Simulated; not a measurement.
Consider the redistribution: `C[CH](N)[GaH2]` + `CC(=O)[SiH2]N` → `C[C](=O)[GaH2]` + `CC(N)[SiH2]N`.

Program: an electronic-structure code. Geometries: PBE0-D4/def2-TZVP. ΔE: electronic, gas phase. CCSD(T)/CBS is the MP2 limit (def2-TZVPP, def2-QZVPP) plus CCSD(T) − MP2 in def2-TZVPP, frozen cores. For Ga outer-core shells are correlated without core-valence functions, which leaves a few kJ/mol of doubt a bond. Scalar relativity is left out up to krypton. One conformer a species, not always the lowest. Close contacts that the SMILES don't draw, and that count in the energies: Ga···N 2.54 Å in `C[CH](N)[GaH2]`.

`C[CH](N)[GaH2]`:

Z-matrix (Å, degrees):
```
C
C 1 1.509
H 1 1.092 2 110.6
H 1 1.096 2 111.1 3 -120.6
H 1 1.095 2 111.5 3 119.2
N 2 1.476 1 110.1 3 177.1
Ga 2 1.975 1 119.5 3 -76.2
H 2 1.091 1 110.5 3 59.1
H 6 1.013 2 114.7 1 58.8
H 6 1.011 2 115.6 1 -169.8
H 7 1.576 2 116.5 1 -36.1
H 7 1.574 2 119.5 1 163.7
```

`CC(=O)[SiH2]N`:

```xyz
12

C    -0.260    1.361    1.481
C    -0.550    0.141    0.650
O    -1.484   -0.590    0.897
Si    0.587   -0.285   -0.861
N     0.157   -1.726   -1.676
H    -0.995    1.468    2.280
H    -0.266    2.253    0.846
H     0.746    1.287    1.907
H     1.979   -0.411   -0.351
H     0.498    0.861   -1.806
H    -0.725   -1.754   -2.163
H     0.313   -2.604   -1.205
```

`C[C](=O)[GaH2]`:

Cartesian coordinates in Å:
```
C -0.452 -0.939 -1.032
C -0.183 0.313 -0.266
O -0.532 1.411 -0.666
Ga 0.703 0.781 1.458
H -1.033 -1.624 -0.408
H -0.986 -0.727 -1.961
H 0.498 -1.439 -1.246
H -0.209 0.972 2.715
H 2.194 1.253 1.405
```

`CC(N)[SiH2]N`:

```xyz
15

C    -0.179   -1.489   -1.203
C     0.335   -0.188   -0.615
N    -0.416    0.941   -1.168
Si    0.063   -0.122    1.251
N     0.178    1.511    1.802
H    -1.248   -1.608   -1.008
H    -0.033   -1.515   -2.289
H     0.346   -2.352   -0.783
H     1.418   -0.120   -0.818
H    -0.382    0.934   -2.182
H    -0.009    1.815   -0.857
H     1.121   -0.888    1.969
H    -1.265   -0.742    1.532
H     0.695    1.708    2.643
H    -0.624    2.116    1.727
```

```csv
level,ΔE (kJ/mol)
HF/def2-QZVPP,-26.3
HF/CBS(def2),-26.3
MP2/CBS(def2),-14.4
CCSD/CBS(def2),-15.9
```

(1) What does CCSD(T)/CBS give? (An estimate is asked.)

Largest T1 diagnostic among the species: 0.017.

## Answers

(1) Computed: -14.6 kJ/mol. The listed levels differ from it by -11.7, -11.7, 0.2, -1.3 kJ/mol.

From PBE to PBE0 (25 % exact exchange), in def2-TZVPP and without D4, ΔE moves by −3.6 kJ/mol. In def2-TZVPP, CCSD(T) changes the Hartree–Fock value by +7.8 kJ/mol (the triples alone add +1.3 kJ/mol) and MP2 changes it by +7.9 kJ/mol.

CCSD(T)/CBS has its own doubt, a few kJ/mol and more with outer-core shells, so smaller differences from it don't rank the levels.

Wall-clock times of runs on species here (9 to 15 atoms): PBE0-D4/def2-TZVPP single point (4 runs), 2.4 to 7 s each on 2 to 4 threads; MP2/def2-QZVPP single point (4 runs), 11 to 31 s each on 2 to 4 threads, plus one NVIDIA H100 GPU for one of the runs; PBE0-D4/def2-TZVP relaxation (4 runs), 26 s to 1.7 min each on 2 to 4 threads, plus one NVIDIA H100 GPU for one of the runs; PBE0-D4/def2-TZVP vibrational analysis (2 runs), 2 to 2.6 min each on 2 threads, plus one NVIDIA H100 GPU for one of the runs; CCSD(T)/def2-TZVPP single point (4 runs), 11 s to 12 min each on 2 to 4 threads, plus one NVIDIA H100 GPU for one of the runs. They ran on AMD EPYC 7R13 or Arm Neoverse V2. The hosts and some GPUs were shared with other jobs. The program was a development build.
